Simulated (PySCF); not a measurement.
C4H4FOP.
SMILES: `Cc1coc(F)p1`

Level of theory: TDDFT CAM-B3LYP/def2-SVPD, vertical, gas phase, core orbitals frozen in the response (PySCF). Geometry: GFN2-xTB; no solvent, vibrations or thermal averaging.

Each state is given a Gaussian of 0.3 eV full width at half maximum, with ε(max) = 2.175×10⁸ f / Δν̃ (Δν̃ the width in cm⁻¹). The cross-section is σ = 3.8235×10⁻²¹ ε cm², given in Mb (10⁻¹⁸ cm²). The width is an assumption, not a result. The curve ends short of the highest state used, and states not computed would add to its high-energy end.

```json
{"λ (nm)": "186.4", "σ (Mb)": "64.95"}
{"λ (nm)": "188.6", "σ (Mb)": "77.13"}
{"λ (nm)": "190.9", "σ (Mb)": "64.04"}
{"λ (nm)": "193.2", "σ (Mb)": "38.31"}
{"λ (nm)": "195.4", "σ (Mb)": "18.30"}
{"λ (nm)": "197.7", "σ (Mb)": "7.20"}
{"λ (nm)": "200.0", "σ (Mb)": "2.87"}
{"λ (nm)": "202.2", "σ (Mb)": "1.68"}
{"λ (nm)": "204.5", "σ (Mb)": "1.70"}
{"λ (nm)": "206.7", "σ (Mb)": "2.02"}
{"λ (nm)": "209.0", "σ (Mb)": "2.09"}
{"λ (nm)": "211.3", "σ (Mb)": "1.72"}
{"λ (nm)": "213.5", "σ (Mb)": "1.20"}
{"λ (nm)": "215.8", "σ (Mb)": "0.96"}
{"λ (nm)": "218.1", "σ (Mb)": "1.61"}
{"λ (nm)": "220.3", "σ (Mb)": "3.80"}
{"λ (nm)": "222.6", "σ (Mb)": "8.45"}
{"λ (nm)": "224.8", "σ (Mb)": "15.04"}
{"λ (nm)": "227.1", "σ (Mb)": "22.51"}
{"λ (nm)": "229.4", "σ (Mb)": "27.73"}
{"λ (nm)": "231.6", "σ (Mb)": "28.52"}
{"λ (nm)": "233.9", "σ (Mb)": "24.79"}
{"λ (nm)": "236.2", "σ (Mb)": "18.31"}
{"λ (nm)": "238.4", "σ (Mb)": "11.87"}
{"λ (nm)": "240.7", "σ (Mb)": "6.55"}
{"λ (nm)": "242.9", "σ (Mb)": "3.26"}
{"λ (nm)": "245.2", "σ (Mb)": "1.39"}
{"λ (nm)": "247.5", "σ (Mb)": "0.52"}
{"λ (nm)": "249.7", "σ (Mb)": "0.18"}
{"λ (nm)": "252.0", "σ (Mb)": "0.06"}
```

(1) Where are the band maxima, and which computed states make them?

(2) Coming from long wavelengths, where does ε first pass 100 L mol⁻¹ cm⁻¹?

(3) On this curve, what absorbance would a 10⁻³ mol/L sample give at 193 nm over a 1 cm path?

Results:

(1) 231 nm (5.37 eV), ε about 7500, made up of S1 (100%); 208 nm (5.95 eV), ε about 550, made up of S2 (11%) and S3 (87%); 189 nm (6.57 eV), ε about 20000, made up of S6 (93%) (ε in L mol⁻¹ cm⁻¹; maxima over ε = 5, shares over 10%). The states used: S1 5.37 eV (f 0.084); S2 5.93 eV (f 0.0007); S3 5.95 eV (f 0.0054); S4 6.32 eV (f 0.0054); S5 6.48 eV (f 0.019); S6 6.58 eV (f 0.209); S7 7.12 eV (f 0.013); S8 7.25 eV (f 0.015).

(2) At about 248 nm (5.00 eV), 0.37 eV below S1.

(3) 193 nm is 6.424 eV, where ε is about 11000 L mol⁻¹ cm⁻¹, so A = ε c l ≈ 11 (Beer–Lambert, with the gas-phase spectrum and the assumed width).

Time and hardware: the TDDFT CAM-B3LYP/def2-SVPD run behind this (11 atoms in its input) took 26 s of wall time on one thread of Arm Neoverse V1, with a peak memory of 0.85 GiB. The host was shared with other jobs.
